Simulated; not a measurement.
Reactions of `O=C=NB(F)F`.

Gas-phase electronic energies from the program, PBE0-D4/def2-TZVP geometries. CCSD(T)/CBS adds triple-zeta CCSD(T) − MP2 to the extrapolated MP2 energy (def2 sets, frozen cores). This one scheme is used for every species, atoms too. Functionals use def2-TZVPP. Open shells (•) are unrestricted, without spin–orbit coupling. Spin–orbit coupling would lower the free atoms: a little for B, C, F, O. def2 core potentials past Kr. For Se, Sn outer-core shells are correlated without core-valence functions, so the limit isn't a true one: a few kJ/mol of doubt a bond, and 10 to 20 or more in all where bonds break to atoms. Scalar relativity is left out up to krypton. Each species was taken in one conformer, which may not be the lowest.

| reaction | CCSD(T)/CBS(def2) (kJ/mol) |
| --- | --- |
| `O=C=NB(F)F` + HCl → `FB(F)Cl` + `N=C=O` | 21 |
| `O=C=NB(F)F` + HCl → `O=C=NB(F)Cl` + H–F | 57 |
| `O=C=NB(F)F` → `F[B]F`• + `[N]=C=O`• | ? |
| `O=C=NB(F)F` → B• + C• + 2 F• + N• + O• | 3133 |
| `O=C=NB(F)F` + `C[SeH]` → `C[Se]B(F)F` + `N=C=O` | 36 |
| `O=C=NB(F)F` + CH₃NH₂ → `CNB(F)F` + `N=C=O` | ? |
| `O=C=NB(F)F` + silanol → `FB(F)O[SiH3]` + `N=C=O` | -37 |
| `O=C=NB(F)F` + H–F → boron trifluoride + `N=C=O` | ? |
| `O=C=NB(F)F` + `C#[C][SnH2][F]` → `C#CB(F)F` + `O=C=[N][SnH2][F]` | 19 |
| `O=C=NB(F)F` + `OCF` → `OC(F)B(F)F` + `N=C=O` | 117 |

Problem. Fill in the missing values. (Estimate.)

Solution. The program gave: `O=C=NB(F)F` → `F[B]F`• + `[N]=C=O`•: +584.7 kJ/mol; `O=C=NB(F)F` + CH₃NH₂ → `CNB(F)F` + `N=C=O`: -26.7 kJ/mol; `O=C=NB(F)F` + H–F → boron trifluoride + `N=C=O`: -41.1 kJ/mol.

Largest T1 diagnostic: 0.026, for `[N]=C=O`•, so its coupled-cluster energy is less sure.

Wall times of runs on species here (2 to 9 atoms): PBE0-D4/def2-TZVPP single point (20 runs), 0.15 to 4.7 s each; PBE0-D4/def2-TZVP relaxation (20 runs), 0.65 to 98 s each; CCSD(T)/def2-TZVPP single point (20 runs), 0.25 s to 3.4 min each; PBE0-D4/def2-TZVP vibrational analysis (20 runs), 1.2 s to 3.2 min each. They ran on 2 to 4 threads of Arm Neoverse V1 or Intel Xeon 6975P-C (where recorded). Some hosts were shared, and the program was a development build.
